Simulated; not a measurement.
Program: an electronic-structure code.

Input:

```yaml
crystal:
  lattice:
    - [7.67918, 0.0, 0.0]
    - [0.0, 7.67918, 0.0]
    - [0.0, 0.0, 20.219735]
  atoms:
    - { symbol: H, position: [0.409392, 0.0, 0.0494566] }
    - { symbol: H, position: [0.090608, 0.0, 0.0494566] }
    - { symbol: H, position: [0.909392, 0.0, 0.0494566] }
    - { symbol: H, position: [0.590608, 0.0, 0.0494566] }
    - { symbol: H, position: [0.409392, 0.5, 0.0494566] }
    - { symbol: H, position: [0.090608, 0.5, 0.0494566] }
    - { symbol: H, position: [0.909392, 0.5, 0.0494566] }
    - { symbol: H, position: [0.590608, 0.5, 0.0494566] }
    - { symbol: Si, position: [0.25, 0.0, 0.0922613] }
    - { symbol: Si, position: [0.75, 0.0, 0.0922613] }
    - { symbol: Si, position: [0.25, 0.5, 0.0922613] }
    - { symbol: Si, position: [0.75, 0.5, 0.0922613] }
    - { symbol: Si, position: [0.25003605, 0.25012102, 0.15573921] }
    - { symbol: Si, position: [0.75005881, 0.2497927, 0.15587128] }
    - { symbol: Si, position: [0.24997052, 0.74959641, 0.16065242] }
    - { symbol: Si, position: [0.74996861, 0.75054838, 0.1618394] }
    - { symbol: Si, position: [-0.00015956, 0.24617722, 0.2205686] }
    - { symbol: Si, position: [0.50023661, 0.24623192, 0.22057646] }
    - { symbol: Si, position: [0.00206383, 0.75272024, 0.23027907] }
    - { symbol: Si, position: [0.49787285, 0.75273715, 0.23028459] }
    - { symbol: Si, position: [0.0227047, 0.01120382, 0.29433037] }
    - { symbol: Si, position: [0.4770882, 0.01124946, 0.29432888] }
    - { symbol: Si, position: [0.01012478, 0.48882452, 0.29128936] }
    - { symbol: Si, position: [0.48978329, 0.48887668, 0.29131676] }
    - { symbol: Si, position: [0.2499138, 0.07113588, 0.37180134] }
    - { symbol: Si, position: [0.74988951, 0.08696572, 0.33843163] }
    - { symbol: Si, position: [0.24995, 0.38320457, 0.35284818] }
    - { symbol: Si, position: [0.7499553, 0.40115419, 0.34022674] }
    - { symbol: Cl, position: [0.74998716, 0.04446954, 0.4491592] }
    - { symbol: Cl, position: [0.25002277, 0.51035496, 0.44502456] }
    - { symbol: Cl, position: [0.75019442, 0.44746198, 0.44874535] }
    - { symbol: H, position: [0.75006086, 0.2414893, 0.4591326] }
basis:
  ecutwfc: 420.0
kpoints:
  mp_grid: { grid: [2, 2, 1] }
hamiltonian:
  xc: pbesol
  pseudopotentials: { kind: paw, paw: { folder: soft_1 } }
scf:
  occupations: { method: fermi_dirac, width: 0.05 }
  lower_state_search: "off"
neb:
  images: 5
  f_tol: 0.03
  initial_path: idpp
  max_iterations: 43
  constraints: [{ sites: [0, 1, 2, 3, 4, 5, 6, 7, 8, 9, 10, 11] }]
  final_atoms:
    - { symbol: H, position: [0.40939201, 0.0, 0.04945663] }
    - { symbol: H, position: [0.09060797, 0.0, 0.04945663] }
    - { symbol: H, position: [0.90939198, 0.0, 0.04945663] }
    - { symbol: H, position: [0.59060795, 0.0, 0.04945663] }
    - { symbol: H, position: [0.40939201, 0.49999998, 0.04945663] }
    - { symbol: H, position: [0.09060797, 0.49999998, 0.04945663] }
    - { symbol: H, position: [0.90939198, 0.49999998, 0.04945663] }
    - { symbol: H, position: [0.59060795, 0.49999998, 0.04945663] }
    - { symbol: Si, position: [0.24999999, 0.0, 0.09226135] }
    - { symbol: Si, position: [0.74999997, 0.0, 0.09226135] }
    - { symbol: Si, position: [0.24999999, 0.49999998, 0.09226135] }
    - { symbol: Si, position: [0.74999997, 0.49999998, 0.09226135] }
    - { symbol: Si, position: [0.24827805, 0.25004678, 0.15594042] }
    - { symbol: Si, position: [0.75155727, 0.24991776, 0.15552606] }
    - { symbol: Si, position: [0.24924841, 0.74942244, 0.16092746] }
    - { symbol: Si, position: [0.75080603, 0.75043514, 0.16188035] }
    - { symbol: Si, position: [-0.00090306, 0.24747028, 0.22183963] }
    - { symbol: Si, position: [0.50074478, 0.24100576, 0.21872712] }
    - { symbol: Si, position: [0.00185313, 0.75421013, 0.23130757] }
    - { symbol: Si, position: [0.4982771, 0.75414519, 0.22972712] }
    - { symbol: Si, position: [0.01500227, 0.01329306, 0.29527078] }
    - { symbol: Si, position: [0.48485268, 0.01138978, 0.29452562] }
    - { symbol: Si, position: [0.00148888, 0.49116723, 0.29401277] }
    - { symbol: Si, position: [0.49877976, 0.48596887, 0.28726383] }
    - { symbol: Si, position: [0.25095476, 0.06732789, 0.36945615] }
    - { symbol: Si, position: [0.74928524, 0.08074108, 0.34778331] }
    - { symbol: Si, position: [0.25433193, 0.36795587, 0.34095685] }
    - { symbol: Si, position: [0.74498222, 0.39538992, 0.34545428] }
    - { symbol: Cl, position: [0.74740368, 0.00682261, 0.44704988] }
    - { symbol: Cl, position: [0.29279692, 0.51650999, 0.44526237] }
    - { symbol: Cl, position: [0.71262176, 0.48682696, 0.44631042] }
    - { symbol: H, position: [1.47483781, 0.50219618, 0.44654934] }
  order_check: true
```

Command:

```bash
$ dft run input.yaml --threads 2 --pin off --max-ram 5120MiB --backend cpu --events-out ev --progress --plain --runs-dir out
```

Problem. What happens?

Solution. The program refused the input.

```
Error: 4 input errors — fix all and re-run
  1. invalid value for `neb.final_atoms`: atom 8 component z is constrained but differs between the endpoints (Δ = 1.011e-6 Å) — what is held must be identical in both
  2. invalid value for `neb.final_atoms`: atom 9 component z is constrained but differs between the endpoints (Δ = 1.011e-6 Å) — what is held must be identical in both
  3. invalid value for `neb.final_atoms`: atom 10 component z is constrained but differs between the endpoints (Δ = 1.011e-6 Å) — what is held must be identical in both
  4. invalid value for `neb.final_atoms`: atom 11 component z is constrained but differs between the endpoints (Δ = 1.011e-6 Å) — what is held must be identical in both
```
